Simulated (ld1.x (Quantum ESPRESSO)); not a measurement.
Scattering properties, PAW potential for Cu (Z = 29)

- Element: copper
- Generator: ld1.x (Quantum ESPRESSO) 7.5
- Type: PAW
- Functional: Wu–Cohen
- Relativity: scalar-relativistic
- Frozen core: [Ar]
- Valence charge: 11
- Reference configuration: 3d10 4s1 4p0
- Partial waves: 4s (bound): rcut 2.15, rcutus 2.55 bohr; 4s channel at 1.75 Ry: rcut 2.15, rcutus 2.55 bohr; 4p (bound, empty): rcut 2.25, rcutus 3.10 bohr; 4p channel at 0.75 Ry: rcut 2.25, rcutus 3.10 bohr; 3d (bound): rcut 0.90, rcutus 1.05 bohr; 3d channel at 2.95 Ry: rcut 0.90, rcutus 1.05 bohr
- Local potential: all-electron potential smoothed inside 2.80 bohr (lloc = -1)
- Core correction: a·sin(br)/r model core inside 0.60 bohr
- Augmentation charge: BG, radius 1.00 bohr

The phase is arctan(r·u′/u) with u = r·R(r), unwrapped; energies in Ry, scanned from -2 to 5 Ry. A pole is an energy at which the radial function vanishes at the test radius. The pseudo phase is shifted by a multiple of π to meet the all-electron one at the reference energy, and phase errors are pseudo minus all-electron; the curves can meet again beyond the range given. Levels narrower than the energy grid can be missing from the lists of poles.

```csv
channel,radius (bohr),reference energy (Ry),"poles, all-electron","poles, pseudo",unbroken range about the reference energy with phases within 0.05 rad,phase error 1 Ry above the reference energy (rad)
s,3.37,-0.34,"0.21, 4.36","0.21, 4.29",the whole range,-0.000
p,3.37,-0.04,0.94,"0.94, 4.64",below 2.4,-0.000
d,3.37,-0.37,"-0.34, 2.32","-0.34, 2.32",below 4.2,+0.006
```

Phases in the s channel:

| E (Ry) | all-electron | pseudo |
| --- | --- | --- |
| -2.00 | 1.329 | 1.329 |
| -1.76 | 1.305 | 1.305 |
| -1.52 | 1.273 | 1.273 |
| -1.28 | 1.225 | 1.225 |
| -1.04 | 1.143 | 1.143 |
| -0.80 | 0.968 | 0.968 |
| -0.56 | 0.391 | 0.391 |
| -0.32 | -0.922 | -0.922 |
| -0.08 | -1.388 | -1.389 |
| 0.16 | -1.550 | -1.550 |
| 0.40 | -1.639 | -1.639 |
| 0.64 | -1.707 | -1.707 |
| 0.88 | -1.772 | -1.772 |
| 1.12 | -1.851 | -1.851 |
| 1.36 | -1.965 | -1.965 |
| 1.60 | -2.170 | -2.170 |
| 1.84 | -2.636 | -2.636 |
| 2.08 | -3.514 | -3.515 |
| 2.32 | -4.100 | -4.101 |
| 2.56 | -4.346 | -4.347 |
| 2.80 | -4.469 | -4.471 |
| 3.04 | -4.543 | -4.544 |
| 3.28 | -4.592 | -4.594 |
| 3.52 | -4.629 | -4.631 |
| 3.76 | -4.658 | -4.661 |
| 4.00 | -4.682 | -4.686 |
| 4.24 | -4.702 | -4.708 |
| 4.48 | -4.721 | -4.729 |
| 4.72 | -4.739 | -4.749 |
| 4.96 | -4.757 | -4.771 |

The calculation behind this needed 2.1 s (wall time) on one thread (processor not recorded).
